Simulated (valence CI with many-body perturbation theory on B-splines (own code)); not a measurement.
**Energy levels of Rn LXXIII**

Computed by configuration interaction combined with many-body perturbation theory (CI+MBPT): four valence electrons over a frozen Dirac-Fock core [Ne], a basis of 9 s, 9 p, 8 d, 6 f, 3 g, 1 h functions for each j, with the one-electron correlation potential Σ1 (screened to all orders), the two-electron term Σ2, the three-electron term Σ3, Breit, model QED; selected single and double excitations, second order for the rest, scaled by the run's own slope (own B-spline code, finite nucleus).

No measured spectrum was set against this ion. As an estimate, large intervals hold to a few tenths of a per cent, small ones and those within an open d or f shell to about a per cent.

Levels 1 to 42 of 42, with energies above the lowest level, (3s^2 3p1/2^2) J=0. "Leading %" is the weight of the configuration and term that name the level; weights of strongly mixed levels are sums over their largest components and can fall short, so below about 35 % the name and the second component can differ from the true leading terms, or belong to a minority configuration. In the jj column 3d3/2^4 stands for four electrons in 3d with j = 3/2. Lifetimes count E1, E2, E3, M1 and M2 decay at the calculated energies, and are blank where another channel may lead or the interval is too uncertain; long ones can be off by a factor of two.

| No. | Configuration | Term | J | E (× 10³ cm⁻¹) | Leading % | Second component | Lifetime | Leading jj |
| --- | --- | --- | --- | --- | --- | --- | --- | --- |
| 1 | 3s2 3p2 | 3P | 0 | 0.00 | 68 | 32 % 3s2 3p2 1S |  | 3s^2 3p1/2^2 (100 %) |
| 2 | 3s2 3p2 | 3P | 1 | 5901.2 | 100 |  | 420 ps | 3s^2 3p1/2 3p3/2 (100 %) |
| 3 | 3s2 3p2 | 1D | 2 | 5988.6 | 65 | 34 % 3s2 3p2 3P | 12.0 ns | 3s^2 3p1/2 3p3/2 (100 %) |
| 4 | 3s 3p3 | 3P° | 2 | 7655.1 | 48 | 25 % 3s 3p3 5S° | 22.6 ps | 3s 3p1/2^2 3p3/2 (97 %) |
| 5 | 3s 3p3 | 3D° | 1 | 7902.6 | 24 | 24 % 3s 3p3 1P° | 425 fs | 3s 3p1/2^2 3p3/2 (77 %) |
| 6 | 3s2 3p 3d | 3F° | 2 | 8048.7 | 74 | 19 % 3s2 3p 3d 1D° | 61.4 ps | 3s^2 3p1/2 3d3/2 (99 %) |
| 7 | 3s2 3p 3d | 3D° | 1 | 8511.6 | 40 | 24 % 3s2 3p 3d 1P° | 56.3 fs | 3s^2 3p1/2 3d3/2 (78 %) |
| 8 | 3s2 3p 3d | 3P° | 2 | 9559.5 | 47 | 34 % 3s2 3p 3d 3D° | 1.42 ps | 3s^2 3p1/2 3d5/2 (98 %) |
| 9 | 3s2 3p 3d | 3F° | 3 | 9578.0 | 48 | 29 % 3s2 3p 3d 1F° | 1.95 ps | 3s^2 3p1/2 3d5/2 (99 %) |
| 10 | 3s 3p2 3d | 3D | 1 | 9846.9 | 47 | 36 % 3s 3p2 3d 5F | 11.5 ps | 3s 3p1/2^2 3d3/2 (100 %) |
| 11 | 3s 3p2 3d | 3D | 2 | 9921.5 | 30 | 16 % 3s 3p2 3d 5F | 11.9 ps | 3s 3p1/2^2 3d3/2 (99 %) |
| 12 | 3s 3p2 3d | 3D | 3 | 11312 | 37 | 18 % 3s 3p2 3d 5D | 1.81 ps | 3s 3p1/2^2 3d5/2 (99 %) |
| 13 | 3s 3p2 3d | 3F | 2 | 11450 | 26 | 21 % 3s 3p2 3d 1D | 1.68 ps | 3s 3p1/2^2 3d5/2 (99 %) |
| 14 | 3s2 3p2 | 3P | 2 | 11963 | 65 | 34 % 3s2 3p2 1D | 81.4 ps | 3s^2 3p3/2^2 (99 %) |
| 15 | 3s2 3p2 | 1S | 0 | 12161 | 67 | 32 % 3s2 3p2 3P | 114 ps | 3s^2 3p3/2^2 (99 %) |
| 16 | 3s 3p3 | 3D° | 2 | 13449 | 49 | 45 % 3s 3p3 5S° | 526 fs | 3s 3p1/2 3p3/2^2 (96 %) |
| 17 | 3s 3p3 | 3D° | 3 | 13640 | 95 |  | 743 fs | 3s 3p1/2 3p3/2^2 (95 %) |
| 18 | 3s 3p3 | 3P° | 0 | 13736 | 83 | 17 % 3s2 3p 3d 3P° | 436 fs | 3s 3p1/2 3p3/2^2 (83 %) |
| 19 | 3s 3p3 | 1D° | 2 | 13871 | 51 | 15 % 3s2 3p 3d 3D° | 218 fs | 3s 3p1/2 3p3/2^2 (66 %) |
| 20 | 3s 3p3 | 3P° | 1 | 13889 | 29 | 19 % 3s 3p3 3S° | 266 fs | 3s 3p1/2 3p3/2^2 (77 %) |
| 21 | 3s 3p3 | 3P° | 1 | 14010 | 31 | 29 % 3s 3p3 3S° | 82.0 fs | 3s 3p1/2 3p3/2^2 (98 %) |
| 22 | 3s2 3p 3d | 3F° | 3 | 14315 | 47 | 38 % 3s2 3p 3d 1F° | 126 fs | 3s^2 3p3/2 3d3/2 (95 %) |
| 23 | 3s2 3p 3d | 3P° | 1 | 14390 | 42 | 31 % 3s2 3p 3d 3D° | 65.0 fs | 3s^2 3p3/2 3d3/2 (78 %) |
| 24 | 3s2 3p 3d | 3D° | 2 | 14396 | 35 | 24 % 3s 3p3 1D° | 51.9 fs | 3s^2 3p3/2 3d3/2 (63 %) |
| 25 | 3s2 3p 3d | 3P° | 0 | 14398 | 82 | 17 % 3s 3p3 3P° | 80.8 fs | 3s^2 3p3/2 3d3/2 (82 %) |
| 26 | 3s2 3p 3d | 3F° | 4 | 15396 | 99 |  | 229 ps | 3s^2 3p3/2 3d5/2 (99 %) |
| 27 | 3s 3p2 3d | 5F | 2 | 15470 | 31 | 14 % 3s 3p2 3d 3P | 1.44 ps | 3s 3p1/2 3p3/2 3d3/2 (80 %) |
| 28 | 3s2 3p 3d | 3P° | 2 | 15500 | 43 | 43 % 3s2 3p 3d 1D° | 2.16 ps | 3s^2 3p3/2 3d5/2 (98 %) |
| 29 | 3s 3p2 3d | 5D | 0 | 15525 | 76 | 14 % 3s 3p2 3d 3P | 6.50 ps | 3s 3p1/2 3p3/2 3d3/2 (96 %) |
| 30 | 3s 3p2 3d | 5D | 1 | 15548 | 49 | 23 % 3s 3p2 3d 5F | 4.15 ps | 3s 3p1/2 3p3/2 3d3/2 (100 %) |
| 31 | 3s 3p2 3d | 5F | 3 | 15605 | 41 | 36 % 3s 3p2 3d 3F | 3.76 ps | 3s 3p1/2 3p3/2 3d3/2 (98 %) |
| 32 | 3s2 3p 3d | 3D° | 3 | 15699 | 65 | 32 % 3s2 3p 3d 1F° | 823 fs | 3s^2 3p3/2 3d5/2 (97 %) |
| 33 | 3p4 | 3P | 2 | 15704 | 35 | 18 % 3p4 1D | 249 fs | 3p1/2^2 3p3/2^2 (52 %) |
| 34 | 3s 3p2 3d | 3G | 4 | 15776 | 32 | 20 % 3s 3p2 3d 1G | 16.5 ps | 3s 3p1/2 3p3/2 3d3/2 (98 %) |
| 35 | 3s2 3p 3d | 1P° | 1 | 15807 | 62 | 26 % 3s2 3p 3d 3P° | 1.13 ps | 3s^2 3p3/2 3d5/2 (98 %) |
| 36 | 3p4 | 1S | 0 | 15847 | 44 | 23 % 3p4 3P | 208 fs | 3p1/2^2 3p3/2^2 (67 %) |
| 37 | 3s 3p2 3d | 3F | 2 | 15906 | 54 | 9 % 3s 3p2 3d 3P | 217 fs | 3s 3p1/2 3p3/2 3d3/2 (86 %) |
| 38 | 3s 3p2 3d | 3D | 3 | 15983 | 32 | 18 % 3s 3p2 3d 1F | 116 fs | 3s 3p1/2 3p3/2 3d3/2 (98 %) |
| 39 | 3s 3p2 3d | 3P | 1 | 16027 | 29 | 25 % 3s 3p2 3d 5P | 109 fs | 3s 3p1/2 3p3/2 3d3/2 (98 %) |
| 40 | 3s 3p2 3d | 3G | 3 | 16063 | 40 | 20 % 3s 3p2 3d 3F | 105 fs | 3s 3p1/2 3p3/2 3d3/2 (99 %) |
| 41 | 3s 3p2 3d | 3D | 2 | 16070 | 26 | 17 % 3s 3p2 3d 5P | 72.4 fs | 3s 3p1/2 3p3/2 3d3/2 (83 %) |
| 42 | 3s 3p2 3d | 3D | 1 | 16076 | 47 | 15 % 3s 3p2 3d 1P | 91.7 fs | 3s 3p1/2 3p3/2 3d3/2 (99 %) |

The ionisation energy to 3s2 3p 2P°_1/2 of the next ion comes out as 9609.6 eV (NIST: 9610 ± 70 eV (theoretical)). All 42 levels together are meant to be complete up to 16229 × 10³ cm⁻¹.

Run time: the run behind this took 32 s of wall time on one thread of Arm Neoverse V1. The host was shared with other jobs.
